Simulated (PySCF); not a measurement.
Isomers of C6H13P. Method: PySCF 2.14.0, density-fitted response routines, TDDFT PBE0/def2-SVPD, vertical, gas phase, core orbitals frozen in the response. Geometries: GFN2-xTB; one conformer of each isolated species. Triplets are in the Tamm–Dancoff approximation. 'Strongest' means the level of largest summed f among the lowest 8 singlets; it needn't be the same kind of state in each.

Task: Rank by computed lowest singlet excitation energy, lowest first.
A. `CC(C)C/P=C\C`
B. `C(P(C)CCC)=C`
C. `CC(C)PC1CC1`
D. `[H]/P=C(\CC)C(C)C`
E. `CC(C)C1CPC1`

Result: A (4.59 eV), D (4.78 eV), B (5.05 eV), E (5.81 eV), C (6.38 eV).

| SMILES | S1 (eV) | f (strongest) | first f ≥ 0.01 (nm) | LUMO (eV) | α (au) | strongest (eV) | S1 mainly |
| --- | --- | --- | --- | --- | --- | --- | --- |
| C/C=P\CC(C)C | 4.59 | 0.25 | 270 | -1.22 | 101.3 | 5.36 | H-1→L (99%) |
| [H]/P=C(\CC)C(C)C | 4.78 | 0.25 | 242 | -1.33 | 100.6 | 5.12 | H-1→L (96%) |
| C=CP(C)CCC | 5.05 | 0.22 | 193 | -0.20 | 101.8 | 7.02 | H→L (99%) |
| CC(C)C1CPC1 | 5.81 | 0.08 | 213 | 0.38 | 95.4 | 7.10 | H→L (98%) |
| CC(C)PC1CC1 | 6.38 | 0.09 | 194 | 0.59 | 97.2 | 6.53 | H→L (97%) |

H and L stand for HOMO and LUMO.

Mean S1 by what the SMILES shows (count): single bonds only 6.10 eV (2); a double or triple bond but no aromatic ring 4.81 eV (3).

Time and hardware: 5 timed runs behind this (TDDFT PBE0/def2-SVPD; inputs of 20 atoms) took 48 s to 2.3 min of wall time each (median 62 s), on one thread of Arm Neoverse V1 (where recorded). Some hosts were shared with other jobs.
